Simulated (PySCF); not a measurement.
FIn, charge +1, doublet, geometry from GFN2-xTB (such geometries of metal compounds can be far from the true shape) (a state made from the parent by changing its charge; the spin is typed, not shown lowest) (core potentials on In).

Here is a job for PySCF.
```python
from pyscf import gto, scf, dft

mol = gto.M(
    atom='''
In   -0.00000000   -0.00000000   -0.35495561
F     0.00000000    0.00000000    1.93253608
''',
    basis='def2-svpd',
    ecp={'In': 'def2-svpd'},
    charge=1,
    spin=1,
    verbose=3,
)

mf = dft.UKS(mol)
mf.xc = 'camb3lyp'
mf = mf.density_fit(auxbasis='def2-universal-jkfit')
mf.kernel()
```

Question: What is the computed number of basis functions (DF-CAMB3LYP/def2-SVPD run with PySCF)?

Answer: 55

Question: Predict the HOMO energy from DF-CAMB3LYP/def2-SVPD.

Answer: -16.23 eV

These values belong to the state on which the SCF converged, which isn't shown to be the lowest.
